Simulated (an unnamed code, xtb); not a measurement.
One start relaxed at several levels (xtb for GFN2-xTB, else the unnamed code in def2-TZVP; the unnamed code runs unrestricted): Li3O, start arrangement: tetrahedron, atoms in the order O-Li-Li-Li.

```xyz
4

O      0.4361     0.9243     0.9730
Li    -0.2161     0.6784    -1.2299
Li    -1.2128    -0.6013     0.4326
Li     0.9929    -1.0015    -0.1758
```
Charge 0, spin multiplicity 2.

The start has about C3v symmetry, which a relaxation tends to keep; saddle points are then followed down their imaginary modes, and whether a run stops on one can hang on numerical noise. Bonds are judged by distance (1.2 times the sum of covalent radii, 1.32 for bridging hydrogen, 1.5 where pieces are held stiffly; atoms across a flat four-ring of two O, N, S or halogen bridges, and doubly bridged s-block atoms, are not joined).

The multiplicity alone is fixed; the levels may sit in different spatial states.

```json
[
 {"level": "GFN2-xTB", "first stationary point": "saddle of order 2, 104i, 104i cm⁻¹", "lowering from it (kcal/mol)": "1.6", "final structure": "planar, 5 bonds (2 Li with 2 neighbours, 1 Li with 3 neighbours, 1 O with 3 neighbours)", "point group": "C2v", "Li–Li bonds (Å)": "2.506 to 2.508", "Li–O bonds (Å)": "1.654 to 1.739", "lowest mode (cm⁻¹)": "66", "rough cost (core-s, shared machine)": "-"},
 {"level": "r2SCAN0", "first stationary point": "minimum", "lowering from it (kcal/mol)": "0.0", "final structure": "…", "point group": "…", "Li–Li bonds (Å)": "…", "Li–O bonds (Å)": "…", "lowest mode (cm⁻¹)": "99", "rough cost (core-s, shared machine)": "70"}
]
```

Q: Estimate the withheld r2SCAN0 entries.

A: 
- r2SCAN0, final structure: network as at the start; planar, 6 bonds (3 Li with 3 neighbours, 1 O with 3 neighbours)
- r2SCAN0, point group: D3h
- r2SCAN0, Li–Li bonds (Å): 2.891
- r2SCAN0, Li–O bonds (Å): 1.669

The multiplicity was held at 2; other spin states were not compared, and one may lie lower.
GFN2-xTB: This xTB method has no spin polarisation; the multiplicity only sets the occupations.
r2SCAN0: At the end point <S²> = 0.75.
